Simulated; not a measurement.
Values are calculated unless marked as measured or tabulated.
Sg, 106 electrons, occupied as [Rn] 5f14 6d4 7s2. Level of theory: scalar-relativistic Kohn-Sham, AM05, spin-unpolarised, spherical densities, finite nucleus; Fermi nuclear charge, rms radius 5.97 fm (estimated from 0.836 A^(1/3) + 0.57 fm) (a radial shooting solver on a logarithmic mesh with Libxc functionals).

Radial electron density D(r) = 4 pi r^2 rho(r):

```
   r/bohr * D(r) (the largest magnitude, 216, reaches the edge; | marks zero)
 0.001286 |               *
 0.001521 |                  *
   0.0018 |                     *
 0.002129 |                        *
 0.002518 |                            *
 0.002979 |                               *
 0.003524 |                                   *
 0.004168 |                                     *
 0.004931 |                                       *
 0.005833 |                                        *
 0.006845 |                                        *
 0.008097 |                                       *
 0.009579 |                                     *
  0.01133 |                                   *
   0.0134 |                                  *
  0.01586 |                                   *
  0.01876 |                                      *
  0.02219 |                                            *
  0.02625 |                                                  *
  0.03105 |                                                      *
  0.03673 |                                                      *
   0.0431 |                                                   *
  0.05099 |                                             *
  0.06031 |                                           *
  0.07135 |                                              *
   0.0844 |                                                   *
  0.09984 |                                                      *
   0.1181 |                                                 *
   0.1397 |                                        *
   0.1653 |                                   *
   0.1955 |                                      *
   0.2294 |                                         *
   0.2714 |                                     *
    0.321 |                           *
   0.3798 |                  *
   0.4492 |               *
   0.5314 |               *
   0.6286 |              *
   0.7436 |           *
   0.8797 |        *
    1.041 |     *
    1.231 |   *
    1.445 |  *
    1.709 | *
    2.021 |*
    2.391 |*
    2.829 |*
    3.346 *
    3.958 *
    4.682 *
    5.539 *
    6.552 *
    7.689 *
    9.096 *
    10.76 *
```

D(r) has 5 maxima, at r = 0.00617, 0.0342, 0.0983, 0.233, 0.536 bohr, and minima at 0.0136, 0.0603, 0.168, 0.456 bohr, inside which lie 1.80, 10.60, 30.23, 63.07 electrons.

The calculation behind this took 0.19 s on one thread (processor not recorded).
